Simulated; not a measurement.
The numbers below are computed, except where a source is named.
Exchange energies: the exact (Fock) value of the Kohn-Sham orbitals and density-functional approximations, in hartree. Species: Rh4+ [Kr] 4d5; Be [He] 2s2; Am+ [Rn] 5f7 7s1; Cu [Ar] 3d10 4s1. Code: a radial shooting solver on a logarithmic mesh with Libxc functionals. Model: non-relativistic Kohn-Sham, exchange-only PBE, spin-polarised, spherical densities, point nucleus. Every spin shell is full or empty, so the densities are truly spherical. Functionals are evaluated on that one density, not self-consistently.

| functional | Rh4+ | Be | Am+ | Cu |
|---|---|---|---|---|
| exact | -132.579 | -2.65221 | -454.615 | -65.4897 |
| LDA | -125.75 | -2.3038 | -438.64 | -61.818 |
| PBE | -131.94 | -2.6275 | -453.13 | -65.542 |
| PBEsol | -129.39 | -2.5105 | -447.02 | -64.016 |
| AM05 | -126.26 | -2.3788 | -439.40 | -62.175 |
| SOGGA | -129.36 | -2.5066 | -446.99 | -64.003 |
| EV93 | -132.26 | -2.7833 | -452.12 | -65.968 |
| APBE | -132.96 | -2.6700 | -455.60 | -66.145 |
| TPSS | -132.22 | -2.6657 | -452.51 | -65.806 |
| MS2 | -131.82 | -2.6689 | -451.58 | -65.555 |

Time and hardware: 4 timed runs behind this took 0.07 to 0.31 s of wall time each, on one thread of Arm Neoverse V2. The hosts were shared, so the times are rough.
